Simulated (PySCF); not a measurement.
Job file and geometry (Å, from PBE0-D3(BJ)/def2-SVP) of an NMR shielding run on C₂H₈Be₂, GIAO PBE0/pcSseg-1 NMR shielding, non-relativistic, gas phase (PySCF); density fitting, a coarse starting grid and PySCF grid level 2 are the driver's defaults:

```
{"job": {"kind": "nmr", "xc": "PBE0", "basis": "pcSseg-1"}, "charge": 0, "multiplicity": 1}
Be     0.334036     0.218801     0.923629
C      0.861816     0.578471     2.482914
H     -0.749968    -0.652632     0.415198
Be    -0.331072    -0.198548    -0.929591
C     -0.859354    -0.577993    -2.483890
H      0.751434     0.673889    -0.420939
H      1.873427     1.016459     2.516550
H      0.859064    -0.305411     3.144672
H      0.185529     1.313417     2.959538
H     -0.298290    -1.447682    -2.876399
H     -0.700857     0.239642    -3.207723
H     -1.925756    -0.858411    -2.523970
```

Problem. Write the output of this run.

Solution. 
```
coarse grid: 9256 points
cycle   1  E = -110.2674920932  dE = -4.705e-03  |g| = 5.109e-01  |ddm| = 2.847e+00
cycle   2  E = -110.2440866904  dE =  2.341e-02  |g| = 5.853e-01  |ddm| = 1.002e+00
cycle   3  E = -110.3377584962  dE = -9.367e-02  |g| = 1.651e-02  |ddm| = 5.277e-01
cycle   4  E = -110.3378436057  dE = -8.511e-05  |g| = 5.141e-03  |ddm| = 2.883e-02
cycle   5  E = -110.3378531529  dE = -9.547e-06  |g| = 4.075e-04  |ddm| = 8.127e-03
final grid: 87448 points
cycle   6  E = -110.3378713071  dE = -4.986e-05  |g| = 6.886e-03  |ddm| = 2.182e-02
cycle   7  E = -110.3378669312  dE =  4.376e-06  |g| = 8.079e-03  |ddm| = 1.169e-02
cycle   8  E = -110.3378836454  dE = -1.671e-05  |g| = 1.405e-04  |ddm| = 6.337e-03
cycle   9  E = -110.3378836530  dE = -7.608e-09  |g| = 2.927e-05  |ddm| = 2.575e-04
cycle  10  E = -110.3378836534  dE = -3.214e-10  |g| = 8.427e-06  |ddm| = 5.049e-05
converged SCF energy = -110.3378836534

GIAO shielding tensors (ppm)
atom      isotropic    diamagn.    paramagn.     s11        s22        s33       span
  0 Be      82.781     142.697     -59.917     53.885     86.229    108.228     54.343
  1 C      194.549     253.791     -59.241    178.768    191.359    213.521     34.753
  2 H       26.490      30.787      -4.297     22.752     26.980     29.737      6.986
  3 Be      82.783     142.683     -59.900     53.884     86.240    108.225     54.341
  4 C      194.516     253.803     -59.287    178.879    191.067    213.602     34.722
  5 H       26.481      30.721      -4.240     22.809     26.960     29.674      6.866
  6 H       31.163      29.756       1.407     27.486     28.420     37.584     10.098
  7 H       31.348      29.729       1.618     27.562     28.481     37.999     10.437
  8 H       31.821      29.634       2.187     27.755     28.731     38.979     11.224
  9 H       31.859      29.655       2.204     27.771     28.757     39.048     11.277
 10 H       31.239      29.730       1.509     27.514     28.442     37.761     10.248
 11 H       31.234      29.745       1.489     27.513     28.442     37.746     10.233
```

Size and cost of the density-fitted run: 98 basis functions, 5.4 s wall time on 1 thread of an Arm Neoverse V1, shared host.
